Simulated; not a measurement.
Rn, 86 electrons, occupied as [Rn].

All-electron calculation, Dirac Kohn-Sham, LDA (Slater exchange, Perdew-Wang correlation), spin-unpolarised, spherical densities, finite nucleus; Fermi nuclear charge, rms radius 5.6915 fm. Program: a radial shooting solver on a logarithmic mesh with Libxc functionals.

Energy parts (eV):
total: -642180.63
kinetic: 760470.70
electron-nucleus: -1636188.97
Hartree: 244745.30
exchange-correlation: -11207.66

Orbitals (lengths in bohr, moments of r in powers of bohr; r(max) is where P^2 peaks):
[
 {"orbital": "1s1/2", "occ.": "2", "eigenvalue (eV)": "-98280.36", "r(max)": "0.009134", "small-component weight": "1.09e-01"},
 {"orbital": "2s1/2", "occ.": "2", "eigenvalue (eV)": "-17882.28", "r(max)": "0.05370", "small-component weight": "2.53e-02"},
 {"orbital": "2p1/2", "occ.": "2", "eigenvalue (eV)": "-17220.27", "r(max)": "0.03890", "small-component weight": "2.55e-02"},
 {"orbital": "2p3/2", "occ.": "4", "eigenvalue (eV)": "-14472.71", "r(max)": "0.04709", "small-component weight": "2.21e-02"},
 {"orbital": "3s1/2", "occ.": "2", "eigenvalue (eV)": "-4384.508", "r(max)": "0.1512", "small-component weight": "8.59e-03"},
 {"orbital": "3p1/2", "occ.": "2", "eigenvalue (eV)": "-4081.026", "r(max)": "0.1404", "small-component weight": "8.55e-03"},
 {"orbital": "3p3/2", "occ.": "4", "eigenvalue (eV)": "-3459.741", "r(max)": "0.1569", "small-component weight": "7.56e-03"},
 {"orbital": "3d3/2", "occ.": "4", "eigenvalue (eV)": "-2961.305", "r(max)": "0.1212", "small-component weight": "7.45e-03"},
 {"orbital": "3d5/2", "occ.": "6", "eigenvalue (eV)": "-2831.105", "r(max)": "0.1257", "small-component weight": "7.20e-03"},
 {"orbital": "4s1/2", "occ.": "2", "eigenvalue (eV)": "-1044.043", "r(max)": "0.3382", "small-component weight": "3.03e-03"},
 {"orbital": "4p1/2", "occ.": "2", "eigenvalue (eV)": "-909.8656", "r(max)": "0.3348", "small-component weight": "2.93e-03"},
 {"orbital": "4p3/2", "occ.": "4", "eigenvalue (eV)": "-753.4402", "r(max)": "0.3676", "small-component weight": "2.55e-03"},
 {"orbital": "4d3/2", "occ.": "4", "eigenvalue (eV)": "-534.8099", "r(max)": "0.3570", "small-component weight": "2.34e-03"},
 {"orbital": "4d5/2", "occ.": "6", "eigenvalue (eV)": "-505.6566", "r(max)": "0.3668", "small-component weight": "2.25e-03"},
 {"orbital": "4f5/2", "occ.": "6", "eigenvalue (eV)": "-219.9363", "r(max)": "0.3182", "small-component weight": "1.90e-03"},
 {"orbital": "4f7/2", "occ.": "8", "eigenvalue (eV)": "-212.8904", "r(max)": "0.3226", "small-component weight": "1.86e-03"},
 {"orbital": "5s1/2", "occ.": "2", "eigenvalue (eV)": "-200.6963", "r(max)": "0.7204", "small-component weight": "8.88e-04"},
 {"orbital": "5p1/2", "occ.": "2", "eigenvalue (eV)": "-151.8441", "r(max)": "0.7481", "small-component weight": "7.99e-04"},
 {"orbital": "5p3/2", "occ.": "4", "eigenvalue (eV)": "-118.8904", "r(max)": "0.8226", "small-component weight": "6.72e-04"},
 {"orbital": "5d3/2", "occ.": "4", "eigenvalue (eV)": "-48.7353", "r(max)": "0.9210", "small-component weight": "4.83e-04"},
 {"orbital": "5d5/2", "occ.": "6", "eigenvalue (eV)": "-44.2918", "r(max)": "0.9484", "small-component weight": "4.55e-04"},
 {"orbital": "6s1/2", "occ.": "2", "eigenvalue (eV)": "-21.9667", "r(max)": "1.646", "small-component weight": "1.70e-04"},
 {"orbital": "6p1/2", "occ.": "2", "eigenvalue (eV)": "-10.5762", "r(max)": "1.876", "small-component weight": "1.17e-04"},
 {"orbital": "6p3/2", "occ.": "4", "eigenvalue (eV)": "-6.9559", "r(max)": "2.141", "small-component weight": "8.49e-05"}
]

The highest occupied level is 6p3/2 at -6.956 eV. The density falls to 0.001 e/bohr^3 at r = 4.59 bohr.

Run time: the calculation behind this needed 0.22 s on one thread (processor not recorded).
